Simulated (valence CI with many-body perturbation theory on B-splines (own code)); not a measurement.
Which ion has this spectrum?

A relativistic CI+MBPT calculation for an atom or ion with 40 electrons gives these levels (cm⁻¹):

| J | Parity | E | g |
| --- | --- | --- | --- |
| 0 | even | 0 |  |
| 1 | even | 356129 | 1.49 |
| 4 | even | 408453 | 1.06 |
| 2 | even | 420278 | 1.18 |
| 3 | even | 432703 | 1.10 |
| 2 | even | 748108 | 1.32 |
| 0 | even | 748645 |  |
| 4 | even | 763469 | 1.14 |
| 3 | even | 768665 | 1.19 |
| 5 | even | 786887 | 1.08 |
| 6 | even | 801905 | 1.07 |
| 1 | even | 805313 | 1.04 |
| 3 | even | 817011 | 1.05 |
| 4 | even | 822838 | 1.03 |

The energies are calculated, and their last digits are not significant.

**Question.** Which is it?
A. Ra48+
B. Rn46+
C. Ac49+
D. Fr47+

**Answer.** C. Ac49+, ground level (4d3/2^4) J=0.

The run behind this took 81 s on one thread of Intel Xeon at 2.3 GHz. The host was shared with other jobs.
